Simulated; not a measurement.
Program: an electronic-structure code. Geometries: PBE0-D4/def2-TZVP. ΔE: electronic, gas phase. CBS: MP2 limit from def2 TZ/QZ plus the TZ coupled-cluster correction, frozen cores. DFT in def2-TZVPP. B3LYP here is the variant with VWN-RPA as its local correlation; programs differ in this. One conformer a species, not always the lowest.

`OB/C=N/CS` → `CSC(=N)BO`  (isomerisation)

```csv
level,ΔE (kJ/mol),difference from CCSD(T)/CBS
PBE-D4,-64.9,-12.5
PBE0-D4,-58.8,-6.4
B3LYP-D4,-53.9,-1.5
ωB97X-V,-51.6,0.8
B2PLYP,-51.3,1.1
PBE,-61.8,-9.4
r2SCAN,-64.4,-12.0
PBE0,-56.2,-3.8
HF/def2-TZVPP,-26.8,25.6
MP2/def2-TZVPP,-54.9,-2.5
SCS-MP2/def2-TZVPP,-47.6,4.8
MP2/def2-QZVPP,-56.6,-4.2
SCS-MP2/def2-QZVPP,-49.2,3.2
HF/CBS(def2),-26.3,26.1
MP2/CBS(def2),-58.1,-5.7
CCSD/CBS(def2),-46.8,5.6
CCSD(T)/CBS,-52.4,0
```

Largest T1 diagnostic among the species: 0.015.

In def2-TZVPP, CCSD(T) changes the Hartree–Fock value by −22.5 kJ/mol (the triples alone add −5.6 kJ/mol) and MP2 changes it by −28.1 kJ/mol. From PBE to PBE0 (25 % exact exchange), in def2-TZVPP and without D4, ΔE moves by +5.6 kJ/mol. The D4 term adds −5.2 kJ/mol with B3LYP and −2.6 kJ/mol with PBE0; it sums over pairs of atoms, weighted by their polarisabilities, and B3LYP, whose exchange is more repulsive, gets the larger term.

CCSD(T)/CBS has its own doubt, a few kJ/mol and more with outer-core shells, so smaller differences from it don't rank the levels.

Wall-clock times of runs on species here (12 atoms): PBE-D4/def2-TZVPP single point (2 runs), 2.9 to 3.3 s each; B3LYP-D4/def2-TZVPP single point (2 runs), 4.7 to 6.5 s each; MP2/def2-QZVPP single point (2 runs), 34 to 49 s each; CCSD(T)/def2-TZVPP single point (2 runs), 2.9 to 5.9 min each. They ran on 4 threads of Arm Neoverse V1 or Intel Xeon Platinum 8375C. The hosts were shared, so the times are rough. The program was a development build.
